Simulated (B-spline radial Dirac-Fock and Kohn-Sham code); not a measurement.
**How the binding energies of Bk³⁰⁺ add up**

System: berkelium as Bk³⁰⁺, configuration [Kr] 4d10 4f14 5s2 5p5; nuclear rms radius 5.8153 fm (A = 247).

These are calculated numbers from a radial atomic solver; the model is relaxed Dirac-Fock hole states (ΔSCF) with Breit and QED corrections and a finite nucleus. Electron correlation is not included. Energies are counted from the vacuum level. Subshells whose hole state is unreliable or did not converge are left out.

All terms are in eV, carry their sign (relaxation lowers the binding energy) and add up to the binding energy; ⟨r⟩ is the mean radius of the orbital in the initial state.

```
  subshell  −ε (Koopmans)  relaxation    Breit      QED  binding energy  ⟨r⟩ (bohr)
    K (1s)       133428.6      -93.95  -578.94  -309.89        132445.8       0.013
   L1 (2s)        26336.1      -50.35   -74.18   -53.14         26158.4       0.052
L2 (2p1/2)        25448.5      -56.48  -122.53    -5.60         25263.9       0.042
L3 (2p3/2)        20445.5      -49.38   -62.64    -7.26         20326.2       0.053
   M1 (3s)         7479.4      -23.40   -15.34   -12.51          7428.2       0.135
M2 (3p1/2)         7075.5      -25.04   -25.54    -1.70          7023.3       0.127
M3 (3p3/2)         5892.7      -21.35   -12.33    -2.00          5857.0       0.146
M4 (3d3/2)         5266.2      -25.02   -11.26     0.83          5230.8       0.126
M5 (3d5/2)         5035.2      -23.83    -7.57     0.27          5004.1       0.132
   N1 (4s)         2612.6       -6.21    -3.98    -3.43          2599.0       0.292
N2 (4p1/2)         2425.4       -6.42    -6.55    -0.39          2412.1       0.289
N4 (4d3/2)         1804.4       -5.36    -2.32     0.25          1797.0       0.318
N5 (4d5/2)         1744.9       -4.92    -1.39     0.11          1738.7       0.329
N6 (4f5/2)         1358.7       -5.86    -0.52     0.24          1352.5       0.310
N7 (4f7/2)         1342.4       -5.61    -0.09     0.18          1336.9       0.315
   O1 (5s)         1173.5       -0.73    -1.26    -1.05          1170.5       0.569
 O2,3 (5p)         1023.4       -0.61    -1.24    -0.13          1021.4       0.634
```

For the deepest level, K (1s), the Breit terms make up -0.437 % of the binding energy, QED -0.234 % and orbital relaxation -0.071 %.

Spin-orbit splittings: 2p 4937.7 eV, 3p 1166.2 eV, 3d 226.7 eV, 4d 58.33 eV, 4f 15.63 eV.

Going to the tabulated ground configuration of the next ion removes an electron from O2,3 (5p), computed at 1021.4 eV. NIST lists 1000 ± 50 eV as the ionisation energy of this species (theoretical), -21.38 eV from the computed value, within the stated uncertainty.
